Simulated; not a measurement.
MoN(NMe2)3 (C₆H₁₈MoN₄). Total charge 0; triplet. Geometry PBE-D4/def2-SVP, that of the neutral singlet; atoms count from 1.

Cartesian coordinates in Å:
```
Mo -0.3645 -0.5693 0.2090
N -1.2149 -1.8989 0.7010
N -0.3032 0.6367 1.7829
C 0.3696 1.9266 1.7165
C -0.8783 0.3956 3.0975
H -0.3325 2.7683 1.9305
H 0.8048 2.1096 0.7110
H 1.2040 1.9948 2.4556
H -1.3843 -0.5866 3.1222
H -0.0924 0.4090 3.8911
H -1.6228 1.1845 3.3638
N -1.3887 0.1899 -1.3114
C -0.9269 1.3822 -2.0079
C -2.6346 -0.3127 -1.8712
H -0.7467 1.1814 -3.0916
H 0.0261 1.7618 -1.5814
H -1.6718 2.2117 -1.9435
H -2.9641 -1.2170 -1.3279
H -3.4449 0.4534 -1.8069
H -2.5173 -0.5717 -2.9513
N 1.4248 -1.2439 -0.3197
C 1.8919 -2.6215 -0.2798
C 2.4540 -0.3394 -0.8141
H 2.1946 -2.9758 -1.2949
H 1.0960 -3.2872 0.1006
H 2.7865 -2.7256 0.3808
H 2.0967 0.7123 -0.8390
H 3.3665 -0.3631 -0.1706
H 2.7725 -0.6050 -1.8512
```

In the def2 sets Mo takes a core potential; there is no spin–orbit coupling. Single mean-field runs in def2-TZVP are fitted with def2-universal-jkfit. At PBE0-D4/def2-TZVP a singlet of charge 0 lies 3.18 eV below the triplet at the same geometry.

Estimate the Mulliken populations from the PBE0/def2-TZVP orbitals of the program.


```
atom  charge (e)  spin (α − β)  d electrons
 Mo1        0.85          0.62         4.23
  N2       -0.60          0.01            –
  N3       -0.36          0.34            –
  C4       -0.26         -0.03            –
  C5       -0.28         -0.02            –
  H6        0.12          0.03            –
  H7        0.10          0.00            –
  H8        0.13          0.02            –
  H9        0.18          0.00            –
 H10        0.12          0.02            –
 H11        0.12          0.03            –
 N12       -0.26          0.55            –
 C13       -0.28         -0.04            –
 C14       -0.28         -0.04            –
 H15        0.14          0.03            –
 H16        0.11          0.00            –
 H17        0.14          0.03            –
 H18        0.18          0.00            –
 H19        0.13          0.04            –
 H20        0.13          0.04            –
 N21       -0.36          0.34            –
 C22       -0.28         -0.02            –
 C23       -0.26         -0.03            –
 H24        0.12          0.03            –
 H25        0.18          0.00            –
 H26        0.12          0.02            –
 H27        0.10          0.00            –
 H28        0.13          0.02            –
 H29        0.12          0.03            –
```
Mulliken values depend strongly on the basis.

Where does the spin sit?

Summed by element: Mo 0.62, N 1.25, C -0.19, H 0.32, of 2 unpaired in all. Largest on single atoms: Mo1 0.62, N12 0.55, N3 0.34.

And the Mayer bond orders between heavy atoms (over 0.3)?

Mo1–N2 2.82 (1.65 Å); Mo1–N3 0.83 (1.98 Å); Mo1–N12 0.64 (1.98 Å); Mo1–N21 0.84 (1.98 Å); N3–C4 0.96 (1.46 Å); N3–C5 0.98 (1.45 Å); N12–C13 0.97 (1.46 Å); N12–C14 0.98 (1.46 Å); N21–C22 0.98 (1.46 Å); N21–C23 0.96 (1.46 Å).
